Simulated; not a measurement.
# Molecular dynamics of CH₂OSe

Input:

```yaml
crystal:
  periodic: [false, false, false]
  atoms:
    - { symbol: O, position_ang: [-0.42592, -1.648687, 0.586774] }
    - { symbol: C, position_ang: [-0.344398, -0.54711, 0.136094] }
    - { symbol: Se, position_ang: [1.322032, 0.465443, 0.092323] }
    - { symbol: H, position_ang: [-1.201569, 0.017387, -0.304179] }
    - { symbol: H, position_ang: [0.699755, 1.639367, -0.552513] }
basis:
  gaussian: { orbitals: def2-SVP }
hamiltonian:
  xc: b3lyp
  dispersion: d4
md:
  timestep: 0.25
  n_steps: 100
  ensemble: nve
  temperature: 500.0
  initial_velocities: maxwell_boltzmann
  seed: 377080
scf:
  lower_state_search: "off"
```

Launched with:

```bash
$ dft run input.yaml --threads 1 --pin off --max-ram 2048MiB --backend cpu --events-out ev --progress --plain --runs-dir out
```

It starts from a relaxed structure.

Output, in part (one step line in 2, the closing report, with atoms numbered from 0):

```
md step     0: t =     0.00 fs  T =   500.0 K  F+E_penalty+E_count = -68456.49651257 eV  E_kin = 0.193890 eV  conserved = -68456.30262258 eV  (15 SCF iters)
md step     2: t =     0.50 fs  T =   491.0 K  F+E_penalty+E_count = -68456.49302283 eV  E_kin = 0.190416 eV  conserved = -68456.30260688 eV  (22 SCF iters)
md step     4: t =     1.00 fs  T =   466.1 K  F+E_penalty+E_count = -68456.48331814 eV  E_kin = 0.180740 eV  conserved = -68456.30257861 eV  (22 SCF iters)
md step     6: t =     1.50 fs  T =   429.5 K  F+E_penalty+E_count = -68456.46908108 eV  E_kin = 0.166537 eV  conserved = -68456.30254434 eV  (22 SCF iters)
md step     8: t =     2.00 fs  T =   386.6 K  F+E_penalty+E_count = -68456.45240842 eV  E_kin = 0.149898 eV  conserved = -68456.30251004 eV  (15 SCF iters)
md step    10: t =     2.50 fs  T =   342.9 K  F+E_penalty+E_count = -68456.43543645 eV  E_kin = 0.132956 eV  conserved = -68456.30248017 eV  (15 SCF iters)
md step    12: t =     3.00 fs  T =   303.2 K  F+E_penalty+E_count = -68456.42004669 eV  E_kin = 0.117589 eV  conserved = -68456.30245773 eV  (15 SCF iters)
md step    14: t =     3.50 fs  T =   271.3 K  F+E_penalty+E_count = -68456.40766538 eV  E_kin = 0.105221 eV  conserved = -68456.30244434 eV  (15 SCF iters)
md step    16: t =     4.00 fs  T =   249.4 K  F+E_penalty+E_count = -68456.39914944 eV  E_kin = 0.096709 eV  conserved = -68456.30244065 eV  (14 SCF iters)
md step    18: t =     4.50 fs  T =   238.0 K  F+E_penalty+E_count = -68456.39474030 eV  E_kin = 0.092294 eV  conserved = -68456.30244630 eV  (15 SCF iters)
md step    20: t =     5.00 fs  T =   236.2 K  F+E_penalty+E_count = -68456.39407155 eV  E_kin = 0.091611 eV  conserved = -68456.30246095 eV  (15 SCF iters)
md step    22: t =     5.50 fs  T =   241.7 K  F+E_penalty+E_count = -68456.39621946 eV  E_kin = 0.093737 eV  conserved = -68456.30248295 eV  (15 SCF iters)
md step    24: t =     6.00 fs  T =   250.9 K  F+E_penalty+E_count = -68456.39980498 eV  E_kin = 0.097295 eV  conserved = -68456.30250987 eV  (15 SCF iters)
md step    26: t =     6.50 fs  T =   259.5 K  F+E_penalty+E_count = -68456.40315744 eV  E_kin = 0.100619 eV  conserved = -68456.30253810 eV  (15 SCF iters)
md step    28: t =     7.00 fs  T =   263.0 K  F+E_penalty+E_count = -68456.40455539 eV  E_kin = 0.101993 eV  conserved = -68456.30256258 eV  (15 SCF iters)
md step    30: t =     7.50 fs  T =   257.8 K  F+E_penalty+E_count = -68456.40254543 eV  E_kin = 0.099968 eV  conserved = -68456.30257748 eV  (15 SCF iters)
md step    32: t =     8.00 fs  T =   241.7 K  F+E_penalty+E_count = -68456.39630696 eV  E_kin = 0.093730 eV  conserved = -68456.30257717 eV  (15 SCF iters)
md step    34: t =     8.50 fs  T =   215.1 K  F+E_penalty+E_count = -68456.38598453 eV  E_kin = 0.083426 eV  conserved = -68456.30255847 eV  (15 SCF iters)
md step    36: t =     9.00 fs  T =   181.4 K  F+E_penalty+E_count = -68456.37286276 eV  E_kin = 0.070340 eV  conserved = -68456.30252305 eV  (15 SCF iters)
md step    38: t =     9.50 fs  T =   146.4 K  F+E_penalty+E_count = -68456.35924858 eV  E_kin = 0.056771 eV  conserved = -68456.30247800 eV  (15 SCF iters)
md step    40: t =    10.00 fs  T =   117.5 K  F+E_penalty+E_count = -68456.34799352 eV  E_kin = 0.045558 eV  conserved = -68456.30243598 eV  (15 SCF iters)
md step    42: t =    10.50 fs  T =   101.4 K  F+E_penalty+E_count = -68456.34172679 eV  E_kin = 0.039317 eV  conserved = -68456.30241021 eV  (15 SCF iters)
md step    44: t =    11.00 fs  T =   102.2 K  F+E_penalty+E_count = -68456.34204875 eV  E_kin = 0.039639 eV  conserved = -68456.30241011 eV  (15 SCF iters)
md step    46: t =    11.50 fs  T =   120.1 K  F+E_penalty+E_count = -68456.34900481 eV  E_kin = 0.046570 eV  conserved = -68456.30243442 eV  (14 SCF iters)
md step    48: t =    12.00 fs  T =   151.1 K  F+E_penalty+E_count = -68456.36108318 eV  E_kin = 0.058608 eV  conserved = -68456.30247531 eV  (15 SCF iters)
md step    50: t =    12.50 fs  T =   188.8 K  F+E_penalty+E_count = -68456.37571976 eV  E_kin = 0.073200 eV  conserved = -68456.30251992 eV  (15 SCF iters)
md step    52: t =    13.00 fs  T =   225.7 K  F+E_penalty+E_count = -68456.39008329 eV  E_kin = 0.087527 eV  conserved = -68456.30255615 eV  (15 SCF iters)
md step    54: t =    13.50 fs  T =   255.9 K  F+E_penalty+E_count = -68456.40181637 eV  E_kin = 0.099240 eV  conserved = -68456.30257624 eV  (15 SCF iters)
md step    56: t =    14.00 fs  T =   275.7 K  F+E_penalty+E_count = -68456.40950139 eV  E_kin = 0.106921 eV  conserved = -68456.30258029 eV  (15 SCF iters)
md step    58: t =    14.50 fs  T =   284.2 K  F+E_penalty+E_count = -68456.41277536 eV  E_kin = 0.110206 eV  conserved = -68456.30256983 eV  (15 SCF iters)
md step    60: t =    15.00 fs  T =   282.7 K  F+E_penalty+E_count = -68456.41218287 eV  E_kin = 0.109633 eV  conserved = -68456.30255019 eV  (15 SCF iters)
md step    62: t =    15.50 fs  T =   274.3 K  F+E_penalty+E_count = -68456.40887991 eV  E_kin = 0.106353 eV  conserved = -68456.30252652 eV  (15 SCF iters)
md step    64: t =    16.00 fs  T =   262.5 K  F+E_penalty+E_count = -68456.40431235 eV  E_kin = 0.101809 eV  conserved = -68456.30250324 eV  (15 SCF iters)
md step    66: t =    16.50 fs  T =   251.3 K  F+E_penalty+E_count = -68456.39993539 eV  E_kin = 0.097452 eV  conserved = -68456.30248352 eV  (15 SCF iters)
md step    68: t =    17.00 fs  T =   243.8 K  F+E_penalty+E_count = -68456.39700106 eV  E_kin = 0.094532 eV  conserved = -68456.30246950 eV  (15 SCF iters)
md step    70: t =    17.50 fs  T =   242.3 K  F+E_penalty+E_count = -68456.39641074 eV  E_kin = 0.093948 eV  conserved = -68456.30246247 eV  (15 SCF iters)
md step    72: t =    18.00 fs  T =   248.0 K  F+E_penalty+E_count = -68456.39862104 eV  E_kin = 0.096158 eV  conserved = -68456.30246325 eV  (15 SCF iters)
md step    74: t =    18.50 fs  T =   260.8 K  F+E_penalty+E_count = -68456.40359118 eV  E_kin = 0.101119 eV  conserved = -68456.30247200 eV  (15 SCF iters)
md step    76: t =    19.00 fs  T =   279.2 K  F+E_penalty+E_count = -68456.41076893 eV  E_kin = 0.108281 eV  conserved = -68456.30248829 eV  (16 SCF iters)
md step    78: t =    19.50 fs  T =   300.7 K  F+E_penalty+E_count = -68456.41912017 eV  E_kin = 0.116609 eV  conserved = -68456.30251105 eV  (16 SCF iters)
md step    80: t =    20.00 fs  T =   321.5 K  F+E_penalty+E_count = -68456.42721568 eV  E_kin = 0.124678 eV  conserved = -68456.30253783 eV  (16 SCF iters)
md step    82: t =    20.50 fs  T =   337.4 K  F+E_penalty+E_count = -68456.43339439 eV  E_kin = 0.130830 eV  conserved = -68456.30256484 eV  (16 SCF iters)
md step    84: t =    21.00 fs  T =   344.1 K  F+E_penalty+E_count = -68456.43601567 eV  E_kin = 0.133429 eV  conserved = -68456.30258702 eV  (16 SCF iters)
md step    86: t =    21.50 fs  T =   338.3 K  F+E_penalty+E_count = -68456.43379352 eV  E_kin = 0.131196 eV  conserved = -68456.30259774 eV  (23 SCF iters)
md step    88: t =    22.00 fs  T =   318.7 K  F+E_penalty+E_count = -68456.42617246 eV  E_kin = 0.123580 eV  conserved = -68456.30259198 eV  (23 SCF iters)
md step    90: t =    22.50 fs  T =   286.4 K  F+E_penalty+E_count = -68456.41364418 eV  E_kin = 0.111077 eV  conserved = -68456.30256728 eV  (16 SCF iters)
md step    92: t =    23.00 fs  T =   245.9 K  F+E_penalty+E_count = -68456.39787241 eV  E_kin = 0.095346 eV  conserved = -68456.30252652 eV  (15 SCF iters)
md step    94: t =    23.50 fs  T =   203.8 K  F+E_penalty+E_count = -68456.38148895 eV  E_kin = 0.079010 eV  conserved = -68456.30247849 eV  (15 SCF iters)
md step    96: t =    24.00 fs  T =   167.8 K  F+E_penalty+E_count = -68456.36751660 eV  E_kin = 0.065079 eV  conserved = -68456.30243735 eV  (15 SCF iters)
md step    98: t =    24.50 fs  T =   144.7 K  F+E_penalty+E_count = -68456.35853179 eV  E_kin = 0.056116 eV  conserved = -68456.30241602 eV  (15 SCF iters)
md step   100: t =    25.00 fs  T =   137.8 K  F+E_penalty+E_count = -68456.35586138 eV  E_kin = 0.053440 eV  conserved = -68456.30242175 eV  (15 SCF iters)
Total energy: -68456.35602327 eV, -2515.7246824703 hartree
Atom 0 at    -0.461499    -1.661240     0.598512 Å, force    -0.059527    -0.400001     0.513328 eV/Å
Atom 1 at    -0.354408    -0.571278     0.147516 Å, force     0.682275     0.003949    -0.881358 eV/Å
Atom 2 at     1.331404     0.473393     0.086806 Å, force     0.364192    -1.312548     0.653387 eV/Å
Atom 3 at    -1.120558    -0.092050    -0.496154 Å, force    -0.338347     0.320048     0.210790 eV/Å
Atom 4 at     0.568459     1.613182    -0.250748 Å, force    -0.648593     1.388552    -0.496147 eV/Å
Dipole moment:    -0.103967     0.429359    -0.215083 e Å
```

All steps were run. The conserved energy stayed within 0.043 meV per atom of its start (net change 0.04 meV per atom), so the integration is sound. A run of 0.025 ps of so small a system gives no equilibrium averages.

The same pairs are bonded in the first frame and the last. Pairs count as bonded within 1.25 times the sum of covalent radii (0.12 Å more for H–H).

Last frame:

```xyz
5
Properties=species:S:1:pos:R:3
O -0.462 -1.661 0.599
C -0.354 -0.571 0.147
Se 1.331 0.473 0.087
H -1.121 -0.092 -0.496
H 0.569 1.613 -0.251
```

Run time: 110 s on 1 CPU thread of a shared host.
